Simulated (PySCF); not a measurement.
PySCF job for FH5O2Si2, SMILES O[Si](O)(F)[SiH3], PBE/def2-TZVP. The structure is a stationary point at B3LYP-D3(BJ)/def2-SVP. This is a generated structure with no PubChem entry under its InChIKey; it may be hypothetical. The values are those of a single conformer.

```python
import numpy as np
from pyscf import gto, scf, dft, lo
from pyscf.data import radii
from pyscf.prop.polarizability import rks as pol

mol = gto.M(
    atom='''
    O    -1.08315656   -0.92981860   -1.15253842
    Si   -0.39387133    0.12629397   -0.09394177
    O    -0.49783341    1.64557460   -0.75067492
    F    -1.22511828    0.16735596    1.31096899
    Si    1.77129537   -0.60650090    0.36404039
    H    -1.88736028   -0.64507481   -1.60602144
    H    -0.45905308    2.39951100   -0.15023836
    H     2.41105458    0.33216882    1.33312411
    H     1.74862380   -1.97302663    0.95934278
    H     2.57678244   -0.62293303   -0.89060204
    ''',
    basis='def2-TZVP',
    charge=0,
    spin=0,
    max_memory=1600,
    verbose=4,
)
mf = dft.RKS(mol, xc='pbe').density_fit(auxbasis='def2-universal-jkfit')
mf.grids.level = 3
mf.conv_tol = 1e-10
mf.max_cycle = 100
mf.kernel()
mf.analyze()

# [left out here: the lines that compute and print the populations, bond orders, multipoles, ESP charges and polarizability]
```

Output:

```
[...]
MO #121 energy= 2.06449709583997   occ= 0
MO #122 energy= 2.11764642315919   occ= 0
MO #123 energy= 2.13202615831215   occ= 0
MO #124 energy= 2.19680286121474   occ= 0
MO #125 energy= 2.21743838152289   occ= 0
MO #126 energy= 2.22830503187005   occ= 0
MO #127 energy= 2.24359428623002   occ= 0
MO #128 energy= 2.26217763502657   occ= 0
MO #129 energy= 2.33753188880221   occ= 0
MO #130 energy= 2.36465391225851   occ= 0
MO #131 energy= 2.4320134412189    occ= 0
MO #132 energy= 2.45881216089778   occ= 0
MO #133 energy= 2.49153900464166   occ= 0
MO #134 energy= 2.52906139535566   occ= 0
MO #135 energy= 2.61245672624574   occ= 0
MO #136 energy= 2.61996647127517   occ= 0
MO #137 energy= 2.64059765519004   occ= 0
MO #138 energy= 2.69962666622777   occ= 0
MO #139 energy= 2.76258170929803   occ= 0
MO #140 energy= 2.77636681080267   occ= 0
MO #141 energy= 2.79271151170943   occ= 0
MO #142 energy= 2.83249357899422   occ= 0
MO #143 energy= 3.17316880594038   occ= 0
MO #144 energy= 3.21563180359811   occ= 0
MO #145 energy= 3.23288824198563   occ= 0
MO #146 energy= 3.33481764199213   occ= 0
MO #147 energy= 3.57729041914293   occ= 0
MO #148 energy= 3.67891510644694   occ= 0
MO #149 energy= 3.73736469844126   occ= 0
MO #150 energy= 3.93584443811647   occ= 0
MO #151 energy= 4.98392724446056   occ= 0
MO #152 energy= 4.99589468630908   occ= 0
MO #153 energy= 5.01641814992041   occ= 0
MO #154 energy= 5.02723317446304   occ= 0
MO #155 energy= 5.04269672282995   occ= 0
MO #156 energy= 5.0528272750972    occ= 0
MO #157 energy= 5.10673759797215   occ= 0
MO #158 energy= 5.11869022967618   occ= 0
MO #159 energy= 5.26968854624706   occ= 0
MO #160 energy= 5.28362212489423   occ= 0
MO #161 energy= 5.32860545055163   occ= 0
MO #162 energy= 5.3500043169268    occ= 0
MO #163 energy= 6.00608545941126   occ= 0
MO #164 energy= 6.02620656751881   occ= 0
MO #165 energy= 6.04050739072449   occ= 0
MO #166 energy= 6.04470308966524   occ= 0
MO #167 energy= 6.11616435384791   occ= 0
MO #168 energy= 6.18655427001457   occ= 0
MO #169 energy= 6.22858502897898   occ= 0
MO #170 energy= 6.24740437038259   occ= 0
MO #171 energy= 6.33441237367195   occ= 0
MO #172 energy= 6.37886107390325   occ= 0
MO #173 energy= 6.38763961331403   occ= 0
MO #174 energy= 6.43627876440842   occ= 0
MO #175 energy= 6.44877135837233   occ= 0
MO #176 energy= 6.47194591339244   occ= 0
MO #177 energy= 6.61498336920004   occ= 0
MO #178 energy= 6.73448653318018   occ= 0
MO #179 energy= 6.73853148427613   occ= 0
MO #180 energy= 6.74308868082704   occ= 0
MO #181 energy= 6.75944676472285   occ= 0
MO #182 energy= 6.76567556122657   occ= 0
MO #183 energy= 6.80576489073256   occ= 0
MO #184 energy= 6.8555161126498    occ= 0
MO #185 energy= 6.92989641054288   occ= 0
MO #186 energy= 6.93336688360309   occ= 0
MO #187 energy= 7.11091834583993   occ= 0
MO #188 energy= 8.17415649224346   occ= 0
MO #189 energy= 8.19090766208178   occ= 0
MO #190 energy= 8.4280334309843    occ= 0
MO #191 energy= 8.43920961161917   occ= 0
MO #192 energy= 8.59965526166852   occ= 0
MO #193 energy= 10.4734996212379   occ= 0
MO #194 energy= 11.376720223145    occ= 0
MO #195 energy= 43.0480105389305   occ= 0
MO #196 energy= 43.0936193588301   occ= 0
MO #197 energy= 56.4489299547319   occ= 0
 ** Mulliken pop on meta-lowdin orthogonal AOs  **
 ** Mulliken pop  **
pop of  0 O 1s            1.99993
pop of  0 O 2s            1.63788
pop of  0 O 3s            0.00307
pop of  0 O 4s            0.00116
pop of  0 O 5s            0.00012
pop of  0 O 2px           1.56518
pop of  0 O 2py           1.78604
pop of  0 O 2pz           1.69644
pop of  0 O 3px           0.00434
pop of  0 O 3py           0.00398
pop of  0 O 3pz           0.00444
pop of  0 O 4px           0.00038
pop of  0 O 4py           0.00101
pop of  0 O 4pz           0.00069
pop of  0 O 3dxy          0.00325
pop of  0 O 3dyz          0.00356
pop of  0 O 3dz^2         0.00138
pop of  0 O 3dxz          0.00175
pop of  0 O 3dx2-y2       0.00231
pop of  0 O 4dxy          0.00034
pop of  0 O 4dyz          0.00046
pop of  0 O 4dz^2         0.00024
pop of  0 O 4dxz          0.00022
pop of  0 O 4dx2-y2       0.00021
pop of  0 O 4f-3          0.00008
pop of  0 O 4f-2          0.00032
pop of  0 O 4f-1          0.00008
pop of  0 O 4f+0          0.00016
pop of  0 O 4f+1          0.00020
pop of  0 O 4f+2          0.00035
pop of  0 O 4f+3          0.00007
pop of  1 Si 1s           1.99998
pop of  1 Si 2s           1.99959
pop of  1 Si 3s           0.88634
pop of  1 Si 4s           0.00720
pop of  1 Si 5s           0.00057
pop of  1 Si 2px          1.99981
pop of  1 Si 2py          1.99980
pop of  1 Si 2pz          1.99980
pop of  1 Si 3px          0.70944
pop of  1 Si 3py          0.50462
pop of  1 Si 3pz          0.47326
pop of  1 Si 4px          0.01374
pop of  1 Si 4py          0.01080
pop of  1 Si 4pz          0.01251
pop of  1 Si 5px          0.00078
pop of  1 Si 5py          0.00250
pop of  1 Si 5pz          0.00237
pop of  1 Si 6px          0.00010
pop of  1 Si 6py          0.00026
pop of  1 Si 6pz          0.00024
pop of  1 Si 3dxy         0.01804
pop of  1 Si 3dyz         0.01263
pop of  1 Si 3dz^2        0.01813
pop of  1 Si 3dxz         0.00996
pop of  1 Si 3dx2-y2      0.01463
pop of  1 Si 4dxy         0.00280
pop of  1 Si 4dyz         0.00395
pop of  1 Si 4dz^2        0.00409
pop of  1 Si 4dxz         0.00394
pop of  1 Si 4dx2-y2      0.00319
pop of  1 Si 4f-3         0.00078
pop of  1 Si 4f-2         0.00061
pop of  1 Si 4f-1         0.00131
pop of  1 Si 4f+0         0.00093
pop of  1 Si 4f+1         0.00075
pop of  1 Si 4f+2         0.00111
pop of  1 Si 4f+3         0.00064
pop of  2 O 1s            1.99993
pop of  2 O 2s            1.64124
pop of  2 O 3s            0.00334
pop of  2 O 4s            0.00115
pop of  2 O 5s            0.00012
pop of  2 O 2px           1.86708
pop of  2 O 2py           1.46590
pop of  2 O 2pz           1.72098
pop of  2 O 3px           0.00709
pop of  2 O 3py           0.00446
pop of  2 O 3pz           0.00283
pop of  2 O 4px           0.00019
pop of  2 O 4py           0.00105
pop of  2 O 4pz           0.00067
pop of  2 O 3dxy          0.00045
pop of  2 O 3dyz          0.00466
pop of  2 O 3dz^2         0.00276
pop of  2 O 3dxz          0.00211
pop of  2 O 3dx2-y2       0.00218
pop of  2 O 4dxy          0.00016
pop of  2 O 4dyz          0.00037
pop of  2 O 4dz^2         0.00034
pop of  2 O 4dxz          0.00021
pop of  2 O 4dx2-y2       0.00038
pop of  2 O 4f-3          0.00030
pop of  2 O 4f-2          0.00001
pop of  2 O 4f-1          0.00008
pop of  2 O 4f+0          0.00008
pop of  2 O 4f+1          0.00001
pop of  2 O 4f+2          0.00052
pop of  2 O 4f+3          0.00022
pop of  3 F 1s            1.99995
pop of  3 F 2s            1.85474
pop of  3 F 3s            0.00318
pop of  3 F 4s            0.00049
pop of  3 F 5s            0.00009
pop of  3 F 2px           1.88144
pop of  3 F 2py           1.91462
pop of  3 F 2pz           1.82034
pop of  3 F 3px           0.00273
pop of  3 F 3py           0.00188
pop of  3 F 3pz           0.00113
pop of  3 F 4px           0.00033
pop of  3 F 4py           0.00013
pop of  3 F 4pz           0.00101
pop of  3 F 3dxy          0.00049
pop of  3 F 3dyz          0.00128
pop of  3 F 3dz^2         0.00255
pop of  3 F 3dxz          0.00287
pop of  3 F 3dx2-y2       0.00058
pop of  3 F 4dxy          0.00009
pop of  3 F 4dyz          0.00022
pop of  3 F 4dz^2         0.00046
pop of  3 F 4dxz          0.00056
pop of  3 F 4dx2-y2       0.00011
pop of  3 F 4f-3          0.00000
pop of  3 F 4f-2          0.00003
pop of  3 F 4f-1          0.00003
pop of  3 F 4f+0          0.00005
pop of  3 F 4f+1          0.00011
pop of  3 F 4f+2          0.00004
pop of  3 F 4f+3          0.00001
pop of  4 Si 1s           1.99998
pop of  4 Si 2s           1.99955
pop of  4 Si 3s           1.14438
pop of  4 Si 4s           0.00338
pop of  4 Si 5s           0.00029
pop of  4 Si 2px          1.99978
pop of  4 Si 2py          1.99978
pop of  4 Si 2pz          1.99978
pop of  4 Si 3px          0.92901
pop of  4 Si 3py          0.87936
pop of  4 Si 3pz          0.87316
pop of  4 Si 4px          0.00809
pop of  4 Si 4py          0.00867
pop of  4 Si 4pz          0.00871
pop of  4 Si 5px          0.00045
pop of  4 Si 5py          0.00031
pop of  4 Si 5pz          0.00034
pop of  4 Si 6px          0.00004
pop of  4 Si 6py          0.00006
pop of  4 Si 6pz          0.00007
pop of  4 Si 3dxy         0.00347
pop of  4 Si 3dyz         0.00561
pop of  4 Si 3dz^2        0.00501
pop of  4 Si 3dxz         0.00454
pop of  4 Si 3dx2-y2      0.00752
pop of  4 Si 4dxy         0.00086
pop of  4 Si 4dyz         0.00123
pop of  4 Si 4dz^2        0.00053
pop of  4 Si 4dxz         0.00193
pop of  4 Si 4dx2-y2      0.00136
pop of  4 Si 4f-3         0.00076
pop of  4 Si 4f-2         0.00045
pop of  4 Si 4f-1         0.00006
pop of  4 Si 4f+0         0.00023
pop of  4 Si 4f+1         0.00090
pop of  4 Si 4f+2         0.00096
pop of  4 Si 4f+3         0.00045
pop of  5 H 1s            0.62920
pop of  5 H 2s            0.00704
pop of  5 H 3s            0.00626
pop of  5 H 2px           0.00090
pop of  5 H 2py           0.00138
pop of  5 H 2pz           0.00124
pop of  6 H 1s            0.62586
pop of  6 H 2s            0.00696
pop of  6 H 3s            0.00623
pop of  6 H 2px           0.00158
pop of  6 H 2py           0.00074
pop of  6 H 2pz           0.00128
pop of  7 H 1s            1.05019
pop of  7 H 2s            0.00307
pop of  7 H 3s            0.00049
pop of  7 H 2px           0.00061
pop of  7 H 2py           0.00116
pop of  7 H 2pz           0.00130
pop of  8 H 1s            1.04189
pop of  8 H 2s            0.00347
pop of  8 H 3s            0.00049
pop of  8 H 2px           0.00001
pop of  8 H 2py           0.00261
pop of  8 H 2pz           0.00050
pop of  9 H 1s            1.04425
pop of  9 H 2s            0.00334
pop of  9 H 3s            0.00049
pop of  9 H 2px           0.00092
pop of  9 H 2py           0.00001
pop of  9 H 2pz           0.00220
 [note: PySCF takes these on meta-Lowdin orbitals]
 ** Mulliken atomic charges  **
charge of    0O =     -0.71964
charge of    1Si =      1.27879
charge of    2O =     -0.73086
charge of    3F =     -0.49155
charge of    4Si =      0.10893
charge of    5H =      0.35399
charge of    6H =      0.35734
charge of    7H =     -0.05683
charge of    8H =     -0.04896
charge of    9H =     -0.05121
Dipole moment(X, Y, Z, Debye): -0.14495,  1.30361, -0.30969
Mulliken charges [-0.472   0.669  -0.47   -0.2851 -0.0526  0.3183  0.3175 -0.0137 -0.0046
 -0.0068] spin [0. 0. 0. 0. 0. 0. 0. 0. 0. 0.]
lowdin charges [-0.0778 -0.2605 -0.0916  0.0077  0.1241  0.1821  0.1799 -0.0233 -0.0201
 -0.0206] spin [0. 0. 0. 0. 0. 0. 0. 0. 0. 0.]
meta_lowdin charges [-0.7196  1.2788 -0.7309 -0.4916  0.1089  0.354   0.3573 -0.0568 -0.049
 -0.0512] spin [0. 0. 0. 0. 0. 0. 0. 0. 0. 0.]
IAO charges [-0.7687  1.3861 -0.7807 -0.5257  0.1845  0.3706  0.3756 -0.0854 -0.077
 -0.0794] spin [0. 0. 0. 0. 0. 0. 0. 0. 0. 0.]
bond order O1-Si2: Mayer 1.276, Wiberg (Lowdin) 1.720
bond order Si2-O3: Mayer 1.221, Wiberg (Lowdin) 1.686
bond order Si2-F4: Mayer 1.119, Wiberg (Lowdin) 1.684
bond order Si2-Si5: Mayer 0.910, Wiberg (Lowdin) 1.071
bond order O1-H6: Mayer 0.870, Wiberg (Lowdin) 1.006
bond order Si2-H6: Mayer 0.035, Wiberg (Lowdin) 0.112
bond order Si2-H7: Mayer 0.033, Wiberg (Lowdin) 0.107
bond order O3-H7: Mayer 0.875, Wiberg (Lowdin) 1.015
bond order Si5-H8: Mayer 0.938, Wiberg (Lowdin) 0.955
bond order Si5-H9: Mayer 0.936, Wiberg (Lowdin) 0.956
bond order Si5-H10: Mayer 0.936, Wiberg (Lowdin) 0.956
dipole / D [-0.1449  1.3036 -0.3097] traceless quadrupole (Buckingham) / D A [[ 1.7806 -0.3389  5.552 ]
 [-0.3389  2.3702  2.419 ]
 [ 5.552   2.419  -4.1507]]
ESP charges [-6.374e-01  7.967e-01 -6.636e-01 -3.155e-01 -2.460e-02  4.405e-01
  4.233e-01 -2.570e-02  7.000e-03 -6.000e-04]
Isotropic polarizability 61.8380911625
Polarizability anisotropy 10.3198090343
 [note: both in bohr^3. This anisotropy is formed from the diagonal elements alone (68.35, 60.49, 56.67), so it depends on the axes; it leaves out xy = -4.56, xz = 5.11 and yz = -0.43, and the rotationally invariant anisotropy is larger]
```

Self-consistency was reached.
